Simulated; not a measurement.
All-electron atom: Pu XXVII in [Xe] 4f14. Method: non-relativistic Kohn-Sham, TPSS, spin-polarised, spherical densities, point nucleus; meta-GGA in the generalised Kohn-Sham scheme; relativity is left out, which matters for an element this heavy; computed with a radial shooting solver on a logarithmic mesh with Libxc functionals.

Normalised radial functions P(r) = r R(r), r in bohr:

```
   r/bohr * 5s (the largest magnitude, 1.45, reaches the edge; | marks zero)
0.0006069                             |*
0.0009054                             |*
  0.00134                             | *
 0.001983                             |  *
 0.002958                             |   *
 0.004378                             |   *
 0.006479                             |    *
 0.009666                             |    *
  0.01431                             |   *
  0.02117                             *
  0.03158                       *     |
  0.04674                    *        |
  0.06917                          *  |
   0.1032                             |         *
   0.1527                             |        *
    0.226                  *          |
   0.3372                *            |
    0.499                             |                *
   0.7385                             |                          *
    1.102                             |        *
     1.63                             |*
```

5s: eigenvalue -839.75 eV, 4 radial nodes at r = 0.0204, 0.0754, 0.186, 0.408 bohr, <r> = 0.676 bohr, 90 % of the charge inside 0.939 bohr.

Timing: the calculation behind this needed 0.2 s of wall time on one thread (processor not recorded).
